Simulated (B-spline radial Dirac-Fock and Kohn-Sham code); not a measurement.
These are calculated numbers from a radial atomic solver; the model is Dirac-Fock (average of configuration) total-energy differences with a finite nucleus, the Breit interaction including its frequency dependence, and self-energy and vacuum-polarisation corrections. Free atoms and ions in their tabulated ground configurations, energies from the vacuum level.

Problem. Order these levels by binding energy, lowest first.
A. Ra⁺ 3p1/2
B. Pt 3s
C. Np⁷⁺ 3d3/2
D. Au⁺ 3d3/2
E. Rn⁶⁺ 3d3/2
F. Sm⁵⁺ 3s

Solution. F (1820.2 eV), D (2308.4 eV), E (3095.7 eV), B (3312.1 eV), C (3958.3 eV), A (4504.0 eV).
